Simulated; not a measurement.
def2 core potentials replace the inner electrons of Sn.

Cartesian coordinates (Å):
```xyz
63

Sn     1.9438     0.1600     0.2225
Sn     0.1695     2.9308     0.5780
Sn    -3.0591     2.8743    -0.0608
Sn    -4.6462     0.0068     0.2476
Sn    -2.9280    -2.7789    -0.1060
Sn     0.3006    -2.6961     0.5311
O      1.0983     1.4607     1.7235
O     -1.6706     2.9670     1.5587
O     -3.9321     1.5893     1.3993
O     -3.8589    -1.5589     1.3741
O     -1.5359    -2.8334     1.5115
O      1.1517    -1.2004     1.6996
Sn     0.4087     0.1006     3.2327
Sn    -2.5830     1.7360     3.0707
Sn    -2.5035    -1.6700     3.0429
O     -1.5126     0.0636     2.3008
O     -0.7397     1.6616     4.1892
O     -3.5211     0.0030     3.9491
O     -0.6670    -1.5262     4.1647
O      1.0861     1.7227    -0.9001
O     -1.2304     3.0064    -1.0440
O     -3.9062     1.3660    -1.2264
O     -3.8448    -1.2931    -1.2477
O     -1.0955    -2.8111    -1.0912
O      1.1604    -1.4249    -0.9291
Sn    -0.2501     1.8321    -2.5628
Sn    -3.1609     0.0653    -2.7727
Sn    -0.1721    -1.5690    -2.5912
O     -1.2527     0.1014    -1.8279
O     -2.0801     1.6793    -3.7112
O     -2.0082    -1.4824    -3.7369
O      0.8164     0.1620    -3.4518
H      0.9626     4.4320     0.7829
H     -3.9408     4.3278    -0.2374
H     -6.3543    -0.0327     0.2770
H     -3.7424    -4.2683    -0.3061
H      1.1641    -4.1609     0.7133
H      1.7622     0.1216     4.2908
H     -3.3777     2.9433     3.9969
H     -3.2415    -2.9276     3.9490
H     -0.4059     2.3324     4.8154
H     -4.0995    -0.0168     4.7352
H     -0.3028    -2.1908     4.7805
H      0.4709     3.0853    -3.4903
H     -4.5279     0.0425    -3.8110
H      0.6036    -2.7733    -3.5395
H     -2.4612     2.3678    -4.2898
H     -2.3580    -2.1783    -4.3263
H      1.1524     0.1784    -4.3694
C      4.0897     0.1324    -0.0349
C      4.5061     0.7571    -1.3756
C      5.9675     0.2740    -1.5000
C      6.0168    -1.1210    -0.8128
C      4.6547    -1.2977    -0.0815
H      4.4961     0.7105     0.8216
H      3.8873     0.3448    -2.2026
H      4.3996     1.8591    -1.4009
H      6.6330     0.9861    -0.9727
H      6.3025     0.2469    -2.5547
H      6.8573    -1.1753    -0.0948
H      6.1725    -1.9386    -1.5428
H      4.7512    -1.7536     0.9232
H      3.9849    -1.9513    -0.6794
```
Charge +2, spin multiplicity 1.

Q: Estimate the total energy, HOMO, LUMO and HOMO–LUMO gap that PBE0-D3(BJ)/def2-SVP // PBE-D3(BJ)/def2-SVP returns for this input.

A: 
total energy: -4279.6609 Ha
HOMO: -12.86 eV
LUMO: -7.34 eV
HOMO–LUMO gap: 5.52 eV
